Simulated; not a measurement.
Reaction (ligand exchange at a B–O bond): `B[O][SnH2][BH]O` + `[CH3][Al]([CH3])[NH2]` → `B[NH][Al]([CH3])[CH3]` + `O[BH][SnH2][OH]`

Calculated with an electronic-structure code (gas phase, PBE0-D4/def2-TZVP geometries, no zero-point term in ΔE). CCSD(T)/CBS is the MP2 limit (def2-TZVPP, def2-QZVPP) plus CCSD(T) − MP2 in def2-TZVPP, frozen cores. def2 core potentials past Kr. For Sn outer-core shells are correlated without core-valence functions, which leaves a few kJ/mol of doubt a bond. One conformer a species, not always the lowest.

```tsv
species	SCS-MP2/def2-QZVPP energy (Eh)
`B[O][SnH2][BH]O`	-417.33145
`[CH3][Al]([CH3])[NH2]`	-377.60851
`B[NH][Al]([CH3])[CH3]`	-403.01573
`O[BH][SnH2][OH]`	-391.91293
```

Work out ΔE.

ΔE = (-403.01573) + (-391.91293) − (-417.33145) − (-377.60851) = 0.01130 Eh = +29.7 kJ/mol. CCSD(T)/CBS gives +30.0 kJ/mol.

Largest T1 diagnostic among the species: 0.016.

From PBE to PBE0 (25 % exact exchange), in def2-TZVPP and without D4, ΔE moves by −3.9 kJ/mol. In def2-TZVPP, CCSD(T) changes the Hartree–Fock value by +5.1 kJ/mol (the triples alone add +1.6 kJ/mol) and MP2 changes it by +3.9 kJ/mol.

Wall times of runs on species here (9 to 14 atoms): PBE0-D4/def2-TZVPP single point (4 runs), 1.8 to 3.6 s each; CCSD(T)/def2-TZVPP single point (4 runs), 63 s to 4.5 min each. They ran on 4 threads of various Arm Neoverse and Intel Xeon processors. The hosts were shared, and the program was a development build.
